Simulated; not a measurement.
`[CH3][Al]([Cl])[Br]` + `CBN` → `[CH3][AlH][Cl]` + `CB(N)Br`  (redistribution)

Gas-phase electronic energies from the program, PBE0-D4/def2-TZVP geometries. CCSD(T)/CBS adds triple-zeta CCSD(T) − MP2 to the extrapolated MP2 energy (def2 sets, frozen cores). Functionals use def2-TZVPP. For Br outer-core shells are correlated without core-valence functions, which leaves a few kJ/mol of doubt a bond. Scalar relativity is left out up to krypton. One conformer a species, not always the lowest.

```csv
level,ΔE (kJ/mol)
B97M-V,70.3
PBE0-D4,80.1
r2SCAN,82.5
CCSD/CBS(def2),83.8
```

Q: What does CCSD(T)/CBS give? (Best estimate.)

A: the program gave: +82.5 kJ/mol. The listed levels differ from it by -12.2, -2.4, 0.0, 1.3 kJ/mol.

Largest T1 diagnostic among the species: 0.011.

In def2-TZVPP, CCSD(T) changes the Hartree–Fock value by −8.4 kJ/mol (the triples alone add −1.3 kJ/mol) and MP2 changes it by −8.1 kJ/mol. From BLYP to BHLYP (50 % exact exchange), in def2-TZVPP and without D4, ΔE moves by +3.9 kJ/mol. At CCSD(T), def2-SVP lies −5.2 kJ/mol from the extrapolated value and def2-TZVPP −2.5 kJ/mol.

CCSD(T)/CBS has its own doubt, a few kJ/mol and more with outer-core shells, so smaller differences from it don't rank the levels.

Wall-clock times of runs on species here (7 to 9 atoms): PBE0-D4/def2-TZVPP single point (4 runs), 1.8 to 6.5 s each; PBE0-D4/def2-TZVP vibrational analysis (4 runs), 58 s to 3.4 min each. They ran on 2 to 4 threads of AMD EPYC 7B13 (where recorded). Some hosts were shared, so the times are rough. The program was a development build.
